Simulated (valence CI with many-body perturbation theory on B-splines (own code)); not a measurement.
## Ts83+: key properties

Computed by relativistic CI+MBPT: six valence electrons over a frozen Dirac-Fock core [Ar] 3d10, radial functions for each j: 9 s, 9 p, 8 d, 6 f, 3 g, 1 h, with the one-electron correlation potential Σ1, the two-electron term Σ2, the three-electron term Σ3, Breit, model QED; selected CI, second order for the rest, scaled by the run's own slope (own B-spline code, finite nucleus).

No measured spectrum was set against this ion. As an estimate, large intervals hold to a few tenths of a per cent, small ones and those within an open d or f shell to about a per cent. Among the levels kept, up to 760 cm⁻¹ of a level comes from second order outside the variational space, and about a tenth of that is noise between levels of different J, which matters for small intervals. The start configuration was taken from a lighter ion of the sequence.

Levels are named by their leading jj configuration (3d3/2^4 stands for four electrons in 3d with j = 3/2), which in mixed levels can hold well under half, so a name can repeat and another be missing.

Rates and lifetimes use the calculated energies. Strong lines usually hold to 10 to 20 %, long lifetimes can be off by a factor of two.

**Question.** What is the ground level?

**Answer.** (4s^2 4p1/2^2 4p3/2^2) J=2, composition 67 % 4s²4p⁴ ³P + 33 % 4s²4p⁴ ¹D, g = 1.320.

**Question.** What is the ionisation energy?

**Answer.** 7309.5 eV.

**Question.** Among levels below 98.734 Ry, which E1 lines absorb most strongly from the ground level?

**Answer.** to (4s^2 4p1/2^2 4p3/2 4d5/2) J=3 at 2.217 nm, f = 0.519; to (4s^2 4p1/2^2 4p3/2 4d5/2) J=2 at 2.292 nm, f = 0.149; to (4s^2 4p1/2^2 4p3/2 4d3/2) J=2 at 3.879 nm, f = 0.0139.

**Question.** Name the longest-lived excited levels whose lifetime is computed, and their main decay.

**Answer.** (4s^2 4p1/2^2 4p3/2 4d3/2) J=0 at 23.933 Ry lives 1.31 s, mostly by M2 to (4s^2 4p1/2^2 4p3/2^2) J=2; (4s^2 4p1/2^2 4p3/2^2) J=0 at 1.248 Ry lives 73.5 ms, mostly by E2 to (4s^2 4p1/2^2 4p3/2^2) J=2; (4s^2 4p1/2^2 4p3/2 4d5/2) J=4 at 39.014 Ry lives 20.6 ns, mostly by M1 to (4s^2 4p1/2^2 4p3/2 4d3/2) J=3.

**Question.** How well does LS coupling describe the low levels?

**Answer.** Among the lowest 20 levels the leading LS term, summed over configurations, holds 42 % on average. For single configurations the figures are 41 % in LS and 95 % in jj coupling. Terms mix most in the J = 2 level at 64.010 Ry, where the leading one holds 23 %.

**Question.** What are the static dipole polarisabilities of the lowest levels?

**Answer.** (4s^2 4p1/2^2 4p3/2^2) J=2 0.00313; (4s^2 4p1/2^2 4p3/2^2) J=0 0.00313 bohr³, of which the core gives 0.000223.

**Question.** Where does the other parity begin?

**Answer.** At (4s^2 4p1/2^2 4p3/2 4d3/2) J=2, 23.492 Ry.

The run behind this took 15 min of wall time on one thread of Intel Xeon at 2.3 GHz. The host was shared with other jobs.
